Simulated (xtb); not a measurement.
AlI$_{3}$, triplet, at a GFN2-xTB geometry (such geometries of metal compounds can be far from the true shape) (a higher spin typed on purpose: for a closed-shell molecule this is an excited state).

The xtb input:
```
$ xtb mol.xyz --gfn 2 --uhf 2 --etemp 1000 --json

# file mol.xyz
4

Al    -0.00374561    -0.61728856     0.32371279
I     -2.53945884    -1.19653453    -0.37324545
I      0.01059087     1.74541028    -0.91531202
I      2.52978671    -0.39746535     1.20915622
```

Task: What does this run give for the total energy (a free energy at this electronic temperature), dipole moment, partial charges in atom order?

Result: 
- total energy (a free energy at this electronic temperature) = -12.5665 Eh
- dipole moment = 1.88 D
- partial charges in atom order = Al1 0.33, I2 -0.11, I3 -0.10, I4 -0.11
